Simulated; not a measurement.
Values are calculated unless marked as measured or tabulated.
All-electron atom: Rh XXXIV in [He] 2s1.5 2p6 3s2 3p0.5 (fractional occupations, a model configuration).

Level of theory: scalar-relativistic Kohn-Sham, PBE, spin-polarised, spherical densities, finite nucleus; open shells are filled with parallel spins first (spin-orbit coupling, left out, can overturn this in heavy ions); Fermi nuclear charge, rms radius 4.4945 fm (a radial shooting solver on a logarithmic mesh with Libxc functionals).

Energy parts (eV):
| part | energy |
|---|---|
| total | -104890.886 |
| kinetic | 109322.511 |
| electron-nucleus | -225885.369 |
| Hartree | 13799.920 |
| exchange-correlation | -2127.947 |

Orbitals (lengths in bohr, moments of r in powers of bohr; <r^-3> diverges for s and p1/2; r(max) is where P^2 peaks):
| orbital | occ. | eigenvalue (eV) | r(max) | <r^-3> | <r^4> | <r^2> |
|---|---|---|---|---|---|---|
| 1s up | 1 | -24977.57 | 0.02117 | - | 5.342e-06 | 0.001435 |
| 1s down | 1 | -24972.34 | 0.02117 | - | 5.342e-06 | 0.001436 |
| 2s up | 1 | -5154.638 | 0.1186 | - | 0.0008736 | 0.02274 |
| 2s down | 0.5 | -5146.729 | 0.1186 | - | 0.0008744 | 0.02275 |
| 2p up | 3 | -4832.299 | 0.09460 | 3378 | 0.0006109 | 0.01774 |
| 2p down | 3 | -4825.054 | 0.09458 | 3380 | 0.0006111 | 0.01774 |
| 3s up | 1 | -2047.901 | 0.3197 | - | 0.02424 | 0.1291 |
| 3s down | 1 | -2042.139 | 0.3199 | - | 0.02435 | 0.1294 |
| 3p up | 0.5 | -1946.238 | 0.3067 | 856.3 | 0.02250 | 0.1222 |
| 3p down | 0 | -1940.666 | 0.3069 | 855.3 | 0.02261 | 0.1225 |

The highest occupied level is 3p up at -1946.2 eV. Spin moment in Bohr magnetons: 1. The density falls to 0.001 e/bohr^3 at r = 0.87 bohr. The electron density at the nucleus is 1.218e+05 e/bohr^3 (large components only). The spin density at the nucleus is 3147 e/bohr^3 (1s 12, 2s 3133, 3s 3).

Cost: the calculation behind this took 0.06 s of wall time on one thread (processor not recorded).
